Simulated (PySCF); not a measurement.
The multiplicity was assumed; other spin states weren't computed. def2 core potentials replace the inner electrons of Y.

Excitations are Tamm–Dancoff values on a coarser integration grid. The basis has no diffuse functions, so Rydberg states are missing or too high.

Cartesian coordinates (Å):
```xyz
10

Y      1.2756     1.2710     1.2663
Y      1.2663    -1.2729    -1.2738
Y     -1.2738     1.2710    -1.2682
Y     -1.2682    -1.2691     1.2757
O      2.2824    -0.0017    -0.0067
O      0.0017     2.2824    -0.0017
O      0.0067     0.0017     2.2824
O     -2.2824     0.0017     0.0067
O     -0.0017    -2.2824     0.0017
O     -0.0067    -0.0017    -2.2824
```
Charge 0, spin multiplicity 1.

Problem. Give the S1 excitation (TDA), dipole moment, total energy, LUMO and HOMO at the level PBE-D3(BJ)/def2-SVP // B3LYP-D3(BJ)/def2-SVP run with PySCF.

Solution. 
| Property | Value |
|---|---|
| S1 excitation (TDA) | 2.84 eV |
| dipole moment | 0.00 D |
| total energy | -16451.58 eV |
| LUMO | -1.81 eV |
| HOMO | -4.64 eV |
